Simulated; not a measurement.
Species: neutral actinium. Configuration: [Rn] 7s2 7d1 (not the ground configuration). Method: Dirac Kohn-Sham, PBE, spin-unpolarised, spherical densities, point nucleus; open shells are shared between the two j in proportion to 2j + 1; computed with a radial shooting solver on a logarithmic mesh with Libxc functionals.

Spin-orbit splittings of the eigenvalues, e(l+1/2) - e(l-1/2), with zeta = 2 splitting/(2l+1) and mean radii in bohr:

| shell | occ. | splitting (eV) | zeta (eV) | <r> j=l-1/2 | <r> j=l+1/2 |
|---|---|---|---|---|---|
| 2p | 6 | 3251 | 2168 | 0.04832 | 0.05815 |
| 3p | 6 | 742.5 | 495.0 | 0.1455 | 0.1632 |
| 3d | 10 | 153.1 | 61.23 | 0.1410 | 0.1463 |
| 4p | 6 | 190.2 | 126.8 | 0.3365 | 0.3724 |
| 4d | 10 | 35.24 | 14.09 | 0.3710 | 0.3819 |
| 4f | 14 | 8.874 | 2.535 | 0.3761 | 0.3817 |
| 5p | 6 | 42.64 | 28.43 | 0.7480 | 0.8281 |
| 5d | 10 | 6.170 | 2.468 | 0.9449 | 0.9745 |
| 6p | 6 | 6.822 | 4.548 | 1.798 | 2.027 |
| 7d | 1 | 0.02553 | 0.01021 | 11.41 | 11.65 |

Time and hardware: the run behind this took 0.25 s (wall time) on one thread (processor not recorded).
